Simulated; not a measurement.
The numbers below are computed, except where a source is named.
Charge is removed step by step from the 7s down level of neutral seaborgium, starting from [Rn] 5f14 6d4 7s(up 1, down 1). Code: a radial shooting solver on a logarithmic mesh with Libxc functionals. Model: scalar-relativistic Kohn-Sham, r2SCAN, spin-polarised, spherical densities, finite nucleus; open shells are filled with parallel spins first (spin-orbit coupling, left out, can overturn this in heavy ions); meta-GGA in the generalised Kohn-Sham scheme; Fermi nuclear charge, rms radius 5.97 fm (estimated from 0.836 A^(1/3) + 0.57 fm).

[
 {"removed (e)": "0", "E - E(0) (eV)": "0.000", "eigenvalue (eV)": "-5.668"},
 {"removed (e)": "0.1", "E - E(0) (eV)": "0.593", "eigenvalue (eV)": "-6.192"},
 {"removed (e)": "0.2", "E - E(0) (eV)": "1.237", "eigenvalue (eV)": "-6.712"},
 {"removed (e)": "0.3", "E - E(0) (eV)": "1.934", "eigenvalue (eV)": "-7.226"},
 {"removed (e)": "0.4", "E - E(0) (eV)": "2.681", "eigenvalue (eV)": "-7.732"},
 {"removed (e)": "0.5", "E - E(0) (eV)": "3.478", "eigenvalue (eV)": "-8.226"},
 {"removed (e)": "0.6", "E - E(0) (eV)": "4.324", "eigenvalue (eV)": "-8.705"},
 {"removed (e)": "0.7", "E - E(0) (eV)": "5.217", "eigenvalue (eV)": "-9.162"},
 {"removed (e)": "0.8", "E - E(0) (eV)": "6.154", "eigenvalue (eV)": "-9.583"},
 {"removed (e)": "0.9", "E - E(0) (eV)": "7.130", "eigenvalue (eV)": "-9.943"}
]

The mean slope of the eigenvalue, de/dn, is 4.75 eV per electron.

Timing: 10 timed runs behind this took 0.36 to 0.43 s of wall time each (median 0.39 s), on one thread (processor not recorded).
